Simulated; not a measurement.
Isolated molecules relaxed with PBE0-D4/def2-TZVP; ΔE leaves out vibrations. CCSD(T)/CBS adds triple-zeta CCSD(T) − MP2 to the extrapolated MP2 energy (def2 sets, frozen cores). This one scheme is used for every species. DFT in def2-TZVPP. One conformer a species, not always the lowest.

Reaction (ligand exchange at a B–O bond): `[CH3][AlH][O]BN` + `NC=O` → `NBNC=O` + `[CH3][AlH][OH]`

(1) Is it downhill or uphill in electronic energy at CCSD(T)/CBS, and by how much? (Best estimate.)

(2) What do these levels give: r2SCAN-D4, PBE0-D4, PBE, HF/def2-TZVPP, SCS-MP2/def2-TZVPP, HF/CBS(def2)? (Estimate.)

Largest T1 diagnostic among the species: 0.016.

Answers

(1) The program gave: Uphill: ΔE = +36.6 kJ/mol.

(2) Computed: r2SCAN-D4 41.2, PBE0-D4 38.9, PBE 37.7, HF/def2-TZVPP 50.1, SCS-MP2/def2-TZVPP 37.4, HF/CBS(def2) 50.7 kJ/mol.

In def2-TZVPP, CCSD(T) changes the Hartree–Fock value by −14.0 kJ/mol (the triples alone add −1.7 kJ/mol) and MP2 changes it by −14.3 kJ/mol.

Wall-clock times of runs on species here: CCSD(T)/def2-TZVPP single point (4 runs), 1.8 s to 4.7 min each. They ran on 2 to 4 threads of various AMD EPYC and Arm Neoverse processors (where recorded). Some shared hosts; development build.
